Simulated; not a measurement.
Task: The mean radii <r> (bohr) of the occupied orbitals of an atom or ion are listed with their occupations. Method: Dirac Kohn-Sham, Slater X-alpha with alpha = 0.927, spin-unpolarised, spherical densities, point nucleus; computed with a radial shooting solver on a logarithmic mesh with Libxc functionals.

orbital  occ.      <r>
1s1/2       2  0.01477
2s1/2       2  0.06132
2p1/2       2  0.04997
2p3/2       4  0.05952
3s1/2       2   0.1593
3p1/2       2   0.1500
3p3/2       4   0.1673
3d3/2       4   0.1446
3d5/2       6   0.1498
4s1/2       2   0.3483
4p1/2       2   0.3475
4p3/2       4   0.3828
4d3/2       4   0.3820
4d5/2       6   0.3929
4f5/2       6   0.3893
4f7/2       8   0.3949
5s1/2       2   0.7432
5p1/2       2   0.7798
5p3/2       4   0.8609
5d3/2       4   0.9933
5d5/2       6    1.024
6s1/2       2    1.673
6p1/2       2    1.871
6p3/2       2    2.070

Name the element and its charge. Open shells, if any, fill j = l - 1/2 first.

Result: Z = 87, francium, charge +3: Fr3+ in [Hg] 6p4. The 1s radius gives Z: for a bare nucleus <r> = (2 gamma + 1)/(2Z) with gamma = sqrt(1 - (Z/c)^2), 0.01463 bohr for Z = 87, and screening makes it slightly larger (0.01477 here). The occupations add up to 84, and the charge is Z minus that.

The run behind this took 0.23 s of wall time on one thread (processor not recorded).
